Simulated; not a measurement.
Program: an electronic-structure code. Geometries: PBE0-D4/def2-TZVP. ΔE: electronic, gas phase. CCSD(T)/CBS is the MP2 limit (def2-TZVPP, def2-QZVPP) plus CCSD(T) − MP2 in def2-TZVPP, frozen cores. DFT in def2-TZVPP. HSE06 is defined as in plane-wave codes. One conformer a species, not always the lowest.

Consider the cleavage of the Si–Si bond: `O[SiH2][SiH2][SiH3]` + `N=C(O)Cl` → `O/C(Cl)=N/[SiH3]` + `O[SiH2][SiH3]`.

| level | ΔE (kJ/mol) |
| --- | --- |
| r2SCAN-D4 | -35.8 |
| PBE0-D4 | -27.3 |
| HSE06-D4 | -27.1 |
| BHLYP-D4 | -47.1 |
| B2PLYP | -45.7 |
| revPBE | -21.5 |
| BLYP | -39.4 |
| PBE0 | -27.2 |

Problem. What does CCSD(T)/CBS give? (An estimate is asked.)

Solution. The calculation gave: -40.4 kJ/mol. The listed levels differ from it by 4.6, 13.1, 13.3, -6.7, -5.3, 18.9, 1.0, 13.2 kJ/mol.

Largest T1 diagnostic among the species: 0.013.

In def2-TZVPP, CCSD(T) changes the Hartree–Fock value by +15.5 kJ/mol (the triples alone add +1.0 kJ/mol) and MP2 changes it by +5.6 kJ/mol. Leaving LDA and LC-ωPBE aside and taking each functional with its dispersion term where it has one, the values, not all of them listed here, spread over 23.5 kJ/mol, from BHLYP-D4 to PBE-D4. LDA lies −4.5 kJ/mol from PBE without D4.

CCSD(T)/CBS has its own doubt, a few kJ/mol and more with outer-core shells, so smaller differences from it don't rank the levels.

Wall-clock times of runs on species here (6 to 12 atoms): PBE-D4/def2-TZVPP single point (4 runs), 1.8 to 2.6 s each; PBE0-D4/def2-TZVP vibrational analysis (4 runs), 58 s to 2.4 min each. They ran on 2 to 4 threads of AMD EPYC 7R13 or Arm Neoverse V1. The hosts were shared with other jobs. The program was a development build.
